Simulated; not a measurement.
`[CH3][In]([NH2])[SiH2][TeH]` + `COC` → `C[O][In]([CH3])[NH2]` + `C[SiH2][TeH]`  (formal exchange of groups at the In–Si bond)

Isolated molecules relaxed with PBE0-D4/def2-TZVP; ΔE leaves out vibrations. CBS: MP2 limit from def2 TZ/QZ plus the TZ coupled-cluster correction, frozen cores. DFT in def2-TZVPP. HSE06 is defined as in plane-wave codes. Elements past krypton have def2 core potentials. For In, Te outer-core shells are correlated without core-valence functions, which leaves a few kJ/mol of doubt a bond. Each species was taken in one conformer, which may not be the lowest.

```tsv
level	ΔE (kJ/mol)	difference from CCSD(T)/CBS
B97M-V	-69.8	5.0
PBE0-D4	-57.5	17.3
r2SCAN0-D4	-65.5	9.3
HSE06-D4	-57.1	17.7
BHLYP-D4	-64.3	10.5
revPBE	-62.1	12.7
BLYP	-69.3	5.5
CAM-B3LYP	-71.7	3.1
LC-ωPBE	-72.4	2.4
RPA@PBE/def2-TZVPP	-65.9	8.9
CCSD/def2-SVP	-55.2	19.6
MP2/def2-TZVPP	-76.7	-1.9
MP2/def2-QZVPP	-80.5	-5.7
SCS-MP2/def2-QZVPP	-79.6	-4.8
HF/CBS(def2)	-72.7	2.1
CCSD/CBS(def2)	-74.9	-0.1
CCSD(T)/CBS	-74.8	0
```

Largest T1 diagnostic among the species: 0.015.

From r2SCAN to r2SCAN0 (25 % exact exchange), in def2-TZVPP and without D4, ΔE moves by +3.5 kJ/mol. Leaving LDA and LC-ωPBE aside and taking each functional with its dispersion term where it has one, the values, not all of them listed here, spread over 15.9 kJ/mol, from B2PLYP to HSE06-D4. LDA lies +8.4 kJ/mol from PBE without D4.

CCSD(T)/CBS has its own doubt, a few kJ/mol and more with outer-core shells, so smaller differences from it don't rank the levels.

Wall times of runs on species here (9 to 13 atoms): HSE06-D4/def2-TZVPP single point, 3.7 s on 2 threads; PBE0-D4/def2-TZVP vibrational analysis (4 runs), 36 s to 2.6 min each on 2 to 4 threads, plus one NVIDIA H100 GPU for 2 of the runs. They ran on AMD EPYC 7R13 or Arm Neoverse V1 (where recorded). Some hosts and some GPUs were shared, so the times are rough. The program was a development build.
